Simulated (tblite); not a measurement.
A tight-binding relaxation on PF2I (`FP(F)I`).

Computed with GFN2-xTB geometry optimisation, gas phase (tblite 0.8.0). Start geometry: from a force field or distance geometry. A driver script takes a list of jobs; this job's settings line and coordinates (Å) are shown.

Input:
```
{"job": {"kind": "relax", "xc": "GFN2-xTB", "basis": "xTB"}, "charge": 0, "multiplicity": 1}
F     -0.844600     1.156000    -0.238900
P     -0.271000     0.013800     0.654700
F     -0.851300    -1.163200    -0.204600
I      1.977100    -0.001800    -0.234000
```

Output:
```
step      E/eV     max force
  0    -432.85325    1.737
  1    -432.90283    0.266
  2    -432.90591    0.205
  3    -432.90775    0.167
  4    -432.91000    0.202
  5    -432.91127    0.116
  6    -432.91164    0.038
  7    -432.91171    0.024
  8    -432.91174    0.025
  9    -432.91176    0.018
 10    -432.91177    0.010
```

«max force» is the largest atomic force in eV/Å.

**Question.** From which step on does the largest force stay under 0.1 eV/Å, and how much energy is left to gain from there?

**Answer.** From step 6 (0.038 eV/Å), 0.1 meV above the end.

Summary of the converged run: energy lowered by 1.3 kcal/mol over 10 steps; largest atomic force 0.010 eV/Å at the end.

**Question.** Give the final coordinates.

**Answer.** 0.034 Å rms from the input after alignment:
```
atom  x, y, z in Å
F1    -0.8781    1.1634   -0.2504
P2    -0.2453    0.0117    0.6708
F3    -0.8801   -1.1671   -0.2140
I4     2.0137   -0.0032   -0.2291
```

Hardware: Intel Xeon Platinum 8375C at 2.90 GHz, one thread, no GPU, shared host with 128 logical CPUs at a one-minute load of 67. Cost: under 0.1 s.
Labels such as C1 count atoms from 1, the log's own numbers from 0.
